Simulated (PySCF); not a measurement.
## How methods differ on the ionisation energy of Cm

Cm [Rn] 5f7 6d1 7s2 (9D) → Cm⁺ [Rn] 5f7 7s2 (8S), as a difference of total energies. Calculation: PySCF 2.14, in cc-pVDZ-X2C (9s8p6d4f1g, 100 functions); scalar relativity by spin-free X2C-1e. Correlated levels: valence: [Xe] 4f14 5d10 frozen. The calculations carry no spin-orbit coupling.

| method | ionisation energy (eV) | plus first-order spin-orbit estimate | error of that sum (eV) |
| --- | --- | --- | --- |
| UHF | 5.213 | 5.568 | -0.424 |
| MP2 (valence) | 5.533 | 5.889 | -0.103 |
| SCS-MP2 (valence) | 5.368 | 5.723 | -0.269 |
| CCSD (valence) | 5.566 | 5.922 | -0.070 |
| CCSD(T) (valence) | 5.602 | 5.957 | -0.035 |

Reference: 5.992 eV (measured; NIST Atomic Spectra Database, ionization energies).

A first-order spin-orbit estimate (lowest level to lowest level, LS coupling) adds 0.355 eV.

Errors of the correlated levels include the incompleteness of this basis and the frozen core.
